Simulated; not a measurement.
Results of a calculation; reference values are marked as such.
F3+, 6 electrons, occupied as [He] 2s2 2p2 (the NIST ground configuration). Code: a radial shooting solver on a logarithmic mesh with Libxc functionals. Model: non-relativistic Kohn-Sham, TPSS, spin-unpolarised, spherical densities, point nucleus; meta-GGA in the generalised Kohn-Sham scheme.

Local quantities along the radius. ELF = 1/(1 + alpha^2) is the electron localisation function; alpha = (tau - tau_W)/tau_unif compares the Pauli kinetic energy density with that of the uniform gas; 4 pi r^2 rho is in e/bohr; r v_xc is r times the local exchange-correlation potential (hartree bohr, multiplicative part alone); s = |grad rho|/(2 (3 pi^2)^(1/3) rho^(4/3)) is the reduced gradient.

r (bohr)	ELF	alpha	4 pi r^2 rho	r v_xc	s
0.006798	1.000	0.002614	0.2348	-0.1891	0.3932
0.008303	1.000	0.002712	0.3409	-0.1970	0.3967
0.01014	1.000	0.002837	0.4920	-0.2065	0.4010
0.01239	1.000	0.002999	0.7049	-0.2178	0.4064
0.01513	1.000	0.003210	1.001	-0.2312	0.4129
0.01848	1.000	0.003490	1.406	-0.2470	0.4211
0.02257	1.000	0.003867	1.949	-0.2653	0.4313
0.02757	1.000	0.004388	2.658	-0.2866	0.4440
0.03367	1.000	0.005127	3.555	-0.3107	0.4600
0.04113	1.000	0.006211	4.641	-0.3378	0.4802
0.05023	1.000	0.007869	5.883	-0.3676	0.5060
0.06135	1.000	0.01054	7.198	-0.3996	0.5392
0.07494	1.000	0.01510	8.433	-0.4332	0.5825
0.09153	0.999	0.02352	9.377	-0.4673	0.6396
0.1118	0.998	0.04051	9.789	-0.5006	0.7157
0.1365	0.994	0.07852	9.477	-0.5301	0.8179
0.1668	0.971	0.1738	8.404	-0.5482	0.9526
0.2037	0.839	0.4377	6.779	-0.5391	1.114
0.2488	0.423	1.169	5.058	-0.4968	1.240
0.3039	0.129	2.598	3.791	-0.4377	1.136
0.3712	0.094	3.108	3.354	-0.3532	0.6937
0.4533	0.241	1.775	3.716	-0.5473	0.3644
0.5537	0.607	0.8051	4.395	-0.7626	0.3653
0.6763	0.820	0.4678	4.725	-0.7529	0.5144
0.826	0.876	0.3758	4.314	-0.7134	0.7189
1.009	0.870	0.3873	3.228	-0.7355	1.017
1.232	0.802	0.4973	1.902	-0.6221	1.501
1.505	0.611	0.7974	0.8529	-0.4433	2.328
1.838	0.278	1.613	0.2829	-0.4203	3.904
2.245	0.053	4.236	0.06550	-0.3568	7.363
2.743	0.004	15.07	0.009781	-0.2226	15.99

On this mesh the ELF has minima near r = 0.33 bohr, which separate the shells, and maxima near 0.91 (0.88).

Timing: the calculation behind this took 0.04 s of wall time on one thread (processor not recorded).
